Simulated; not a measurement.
C3H2, SMILES `[CH]C#C` (charge 0, multiplicity 1).

Cartesian coordinates (Å):
```xyz
5

C     -1.2707    -0.1681     0.7770
C     -0.0028    -0.1291     0.5626
C      1.2594    -0.3741     0.5533
H     -2.0339     0.5040     0.4051
H      2.0481     0.1673     0.0467
```
Charge 0, spin multiplicity 1.

Problem. Give the natural occupations of the active orbitals, the CASSCF energy and the corrected energy for the program with frozen-core SC-NEVPT2@CASSCF(6e,6o)/cc-pVTZ // PBE0-D3(BJ)/def2-TZVP.

Solution. 
```json
{
 "natural_occupations": "1.95, 1.90, 1.86, 0.15, 0.10, 0.04",
 "CASSCF energy": "-114.6951 Ha",
 "corrected_energy": "-115.0499 Ha"
}
```
